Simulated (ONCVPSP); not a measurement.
**Configuration tests for W (ONCV)**

* Element: tungsten
* Generator: ONCVPSP 4.0.1
* Type: optimised norm-conserving Vanderbilt (ONCV)
* Functional: LDA (Perdew-Wang 92)
* Relativity: scalar-relativistic
* Frozen core: [Kr] 4d10
* Valence charge: 28
* Reference configuration: 4f14 5s2 5p6 5d4.5 6s1.5
* Partial waves: 5s+6s: rc 1.85 bohr, ncon 4, nbas 7, qcut 5.9 1/bohr, 2 projectors; 5p: rc 1.65 bohr, ncon 5, nbas 9, qcut 8.5 1/bohr, 3 projectors, debl 0.6 Ha; 5d: rc 2.05 bohr, ncon 4, nbas 8, qcut 8.8 1/bohr, 3 projectors, debl 3.2 Ha; 4f: rc 0.80 bohr, ncon 4, nbas 9, qcut 25.1 1/bohr, 2 projectors, debl 0.3 Ha
* Local potential: polynomial inside 0.60 bohr (lpopt 2, dvloc0 2 Ha)
* Core correction: polynomial model core, fcfact 0.45

In the p channel the program set the typed energies aside and used -1.560, 0.250, 0.850 Ha. In the f channel the program set the typed energies aside and used -1.192, 0.250 Ha.

Energies are relative to the spin-unpolarised reference configuration 4f14 5s2 5p6 5d4.5 6s1.5; without spin polarisation the order of configurations can differ from experiment. Not all tests gave a result: 1 of 4 tests not solved or not reliable.

| valence configuration | charge | ΔE all-electron (eV) | error AE − PS (meV) |
| --- | --- | --- | --- |
| 4f14 5s2 5p6 5d4 6s2 | 0 | -0.694 | +0.7 |
| 4f14 5s2 5p6 5d4 6s1 | +1 | 8.431 | -1.2 |
| 4f14 5s2 5p6 5d4 6s0 | +2 | 24.450 | -8.7 |

Levels in the configuration 4f14 5s2 5p6 5d4 6s2:

```tsv
level	all-electron (eV)	pseudo (eV)
4f	-33.461	-33.396
5s	-79.298	-79.279
5p	-43.386	-43.388
5d	-4.679	-4.682
6s	-5.903	-5.901
```

Note: ghosts flagged at negative energy: s at -197.0 eV; GHOST(+) flagged for p at 265.0 eV, d at 443.8 eV. A true bound ghost makes a file unfit for plane-wave use.

Cost: the ONCVPSP run behind this took 6.8 s (wall time) on one thread (processor not recorded).
